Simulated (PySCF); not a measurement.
PySCF was given this input:
```python
from pyscf import gto, scf, dft

mol = gto.M(
    atom='''
C    -1.15624507   -0.87916860   -0.04051442
C    -0.01256111    0.08350426    0.01189816
C     1.36521109   -0.48911726   -0.09391931
C    -0.22788925    1.49221281    0.14524560
H    -1.01654276   -1.68594538    0.68395579
H    -1.22938198   -1.34750214   -1.02810732
H    -2.09715668   -0.37703551    0.16949563
H     1.59582270   -1.11669389    0.77353669
H     2.11067560    0.29966423   -0.15358709
H     1.45354928   -1.12579148   -0.97865012
H    -0.35123030    2.13528041   -0.71439919
H    -0.27682982    1.97343663    1.11149528
''',
    basis='pcseg-1',
    spin=2,
    verbose=5,
)

mf = dft.UKS(mol)
mf.xc = 'pbe'
mf.kernel()
mf.analyze()
```

Q: What is the computed total energy (PBE/pcseg-1 in PySCF)?

A: -156.8607 Eh

Q: Give the HOMO energy at the level PBE/pcseg-1.

A: -3.71 eV

Q: What is the computed nuclear repulsion energy (PBE/pcseg-1)?

A: 118.0845 Eh

Q: Predict the dipole moment from PBE/pcseg-1.

A: 0.31 D

These values belong to triplet isobutene (`spin=2`), an excited state at a twisted geometry. The molecule's ground state is a closed-shell singlet.
